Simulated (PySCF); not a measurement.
# Substituent effects on chemical shifts

Parent skeleton `[CH3:1][O:2][SiH:3]([SiH3:4])[C:5]#[N:6]`; one hydrogen on atom 1 is replaced by X. Hydrogens on one atom are averaged.

PySCF calculation with σ from GIAO-PBE0/pcSseg-1 and structure optimised with GFN2-xTB; relativity neglected, single conformer, isolated molecule, fast rotation and ring inversion assumed for equivalent nuclei.

δ = σ(ref) − σ, references computed at the same level: 13C and 29Si and 1H against TMS; 17O vs H2O; NH3 for 15N.

(1) Give δ (ppm) for X = C2H5, CH2SiH3, CH3, OC2H5, CH2CN, vinyl, isopropenyl, N=CH2, CONH2.

(2) Which position responds most, and to which substituents?

Answers

(1) 
```tsv
X	SMILES	C1	O2	Si3	Si4	C5	N6	H(C1)	H(Si3)	H(Si4)
C2H5	CCCO[Si@@H]([SiH3])C#N	71.8	35.0	-42.9	-115.7	125.3	364.6	3.79	5.41	3.50
CH2SiH3	N#C[Si@H]([SiH3])OCC[SiH3]	67.6	43.7	-44.2	-115.5	125.3	365.0	3.92	5.40	3.52
CH3	CCO[Si@@H]([SiH3])C#N	65.1	35.5	-42.5	-115.6	125.3	364.6	3.98	5.40	3.51
OC2H5	CCOCO[Si@@H]([SiH3])C#N	89.2	65.0	-43.8	-114.4	128.5	360.5	5.14	5.25	3.65
CH2CN	N#CCCO[Si@H]([SiH3])C#N	66.9	33.2	-38.3	-113.9	125.1	366.0	4.08	5.42	3.62
vinyl	C=CCO[Si@@H]([SiH3])C#N	72.2	31.5	-42.4	-115.5	125.2	365.1	4.49	5.43	3.52
isopropenyl	C=C(C)CO[Si@@H]([SiH3])C#N	72.2	24.4	-41.6	-114.7	125.4	364.7	4.35	5.47	3.64
N=CH2	C=NCO[Si@H]([SiH3])C#N	87.1	44.8	-46.0	-111.7	128.3	356.8	5.46	5.23	3.68
CONH2	N#C[Si@H]([SiH3])OCC(N)=O	63.6	1.1	-50.9	-110.5	129.2	350.7	4.48	5.72	3.52
```

(2) O2: from 1.1 ppm with CONH2 to 65.0 ppm with OC2H5.

Experimental scales use liquid or dissolved standards, which lie at an offset from isolated H2O (liquid H2O: subtract about 36 ppm) and NH3 (liquid NH3: subtract about 20 ppm). Unscaled 15N shifts of sp2 nitrogen come out 20 to 40 ppm too high even then.

Time and hardware: 9 timed runs behind this (PBE0/pcSseg-1 NMR shielding; inputs of 16 to 20 atoms) took 26 s to 3.1 min of wall time each (median 43 s), on one thread of various AMD EPYC and Arm Neoverse processors. The hosts were shared, so the times are rough.
